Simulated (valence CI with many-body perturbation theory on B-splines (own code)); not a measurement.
The numbers below are computed, except where a source is named.
# From CI to CI+MBPT in Ac84+

Method: valence CI with perturbative core correlation (CI+MBPT): three valence electrons over a frozen Dirac-Fock core [He], a basis of 11 s, 11 p, 9 d, 7 f, 5 g, 2 h, 1 i functions for each j, with the one-electron correlation potential Σ1 (screened to all orders), the two-electron term Σ2, the three-electron term Σ3, Breit, model QED; selected single and double excitations, second order for the rest (own B-spline code, finite nucleus).

The last digits are not significant, and no measured levels were compared; by estimate large intervals hold to a few tenths of a per cent, small ones and those within an open d or f shell to about a per cent.

Each rung adds one term. CI alone is the Dirac-Coulomb CI over the frozen core; QED comes last and gives the full result, which names the levels. Energies are above (2s^2 2p1/2) J=1/2 on the same rung, in eV.

Levels are named by their leading jj configuration (3d3/2^4 stands for four electrons in 3d with j = 3/2), which in mixed levels can hold well under half, so a name can repeat and another be missing. Letters in brackets count levels of one name in rising energy.

```csv
Level,CI alone
(2s 2p1/2^2) J=1/2,378
(2s^2 2p3/2) J=3/2,3518
(2s 2p1/2 2p3/2) J=3/2 [a],3789
(2s 2p1/2 2p3/2) J=5/2,3853
(2s 2p1/2 2p3/2) J=1/2,3931
(2s 2p1/2 2p3/2) J=3/2 [b],3941
(2p1/2^2 2p3/2) J=3/2,4324
(2s 2p3/2^2) J=5/2,7336
(2s 2p3/2^2) J=1/2,7458
(2s 2p3/2^2) J=3/2,7471
(2p1/2 2p3/2^2) J=3/2,7777
(2p1/2 2p3/2^2) J=5/2,7817
(2p1/2 2p3/2^2) J=1/2,7870
(2p3/2^3) J=3/2,11350
(2s^2 3s) J=1/2,16645
(2s^2 3p1/2) J=1/2,16768
```

Q: What do these energies become with core correlation, Breit and QED?

A: (2s 2p1/2^2) J=1/2 381 (+3.2); (2s^2 2p3/2) J=3/2 3477 (-41.1); (2s 2p1/2 2p3/2) J=3/2 [a] 3748 (-41.4); (2s 2p1/2 2p3/2) J=5/2 3791 (-61.8); (2s 2p1/2 2p3/2) J=1/2 3890 (-40.8); (2s 2p1/2 2p3/2) J=3/2 [b] 3890 (-51.1); (2p1/2^2 2p3/2) J=3/2 4280 (-43.9); (2s 2p3/2^2) J=5/2 7243 (-93.1); (2s 2p3/2^2) J=1/2 7385 (-73.4); (2s 2p3/2^2) J=3/2 7385 (-85.6); (2p1/2 2p3/2^2) J=3/2 7690 (-86.8); (2p1/2 2p3/2^2) J=5/2 7711 (-105.2); (2p1/2 2p3/2^2) J=1/2 7789 (-80.9); (2p3/2^3) J=3/2 11224 (-126.6); (2s^2 3s) J=1/2 16597 (-48.1); (2s^2 3p1/2) J=1/2 16718 (-49.3).

Q: How does the ionisation energy move along the ladder, and which term matters most?

A: CI alone 29221, + Σ1 29221, + Σ2 29221, + Σ3 29221, + Breit 29156, + QED 29152 eV. The largest step is Breit, -65 eV. NIST lists 29160 ± 200 eV (theoretical).

Time and hardware: the calculation behind this took 1.9 min of wall time on one thread of Intel Xeon Platinum 8581C (Emerald Rapids). The host was shared, so the time is rough.
